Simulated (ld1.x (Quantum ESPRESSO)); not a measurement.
**iridium: TM pseudisation with PBE, scalar-relativistic reference atom.**

ld1.x (Quantum ESPRESSO) 7.5 was run on this input:

```
&input
   title='Ir', zed=77., rel=1, dft='PBE', iswitch=3,
   config='[Xe] 4f14 5d7 6s1 6p0',
   nld=3, rlderiv=2.00, eminld=-10.0, emaxld=5.0, deld=0.04
 /
 &inputp
   pseudotype=2, tm=.true., lloc=1,
   nlcc=.true., new_core_ps=.true., rcore=1.10,
   file_pseudopw='Ir.UPF', file_wfcaegen='ae.wfc', file_wfcncgen='nc.wfc', file_beta='beta', file_chi='chi'
 /
3
5S  1  0   2.00   0.00  1.35  1.35  0.0
5D  3  2   7.00   0.00  1.85  1.85  0.0
5P  2  1   6.00   0.00  1.50  1.50  0.0
 &test
   configts(1)='5s2 5p6 5d7 6s1 6p0'
 /
```

Command:

```bash
ld1.x < Ir.in > Ir.out
```

Output (shortened: banner, matrices, multipoles, cross overlaps and the repeated all-electron block are left out):

```
[... start of the log left out ...]
     s(6P/6P) =  1.000000  <r> =   3.6488  <r2> =   15.1558  r(max) =   3.0609

     ------------------------ End of All-electron run ------------------------

     --------------------- Generating NC pseudopotential ---------------------

      Generating local pot.: lloc=1, matching radius rcloc =   1.5000

      Computing core charge for nlcc:

       r > 1.11 : true rho core
      Core charge pseudized with two Bessel functions
      Integrated core pseudo-charge :  10.82

      Wfc   5S  rcut= 1.358  Using Troullier-Martins method

      Wfc   5D  rcut= 1.833  Using Troullier-Martins method

       Warning: n=2, l=0 expected 1 nodes, found 2
       Setting wfc to zero for this iteration
       (This warning will only be printed once per wavefunction)

     ------------------- End of pseudopotential generation -------------------

     Computing logarithmic derivative in   1.98867

       Warning: n=1, l=0 expected 0 nodes, found 1
       Setting wfc to zero for this iteration
       (This warning will only be printed once per wavefunction)

 %%%%%%%%%%%%%%%%%%%%%%%%%%%%%%%%%%%%%%%%%%%%%%%%%%%%%%%%%%%%%%%%%%%%%%%%%%%%%%
     Error in routine run_pseudo (1):
     Errors in PS-KS equation
 %%%%%%%%%%%%%%%%%%%%%%%%%%%%%%%%%%%%%%%%%%%%%%%%%%%%%%%%%%%%%%%%%%%%%%%%%%%%%%

     stopping ...
```

The run stopped because the pseudo-atom solver did not find the valence states with the expected number of nodes, which is the usual sign of a ghost state.

The run took about 0.67 s on one core of a shared server CPU.
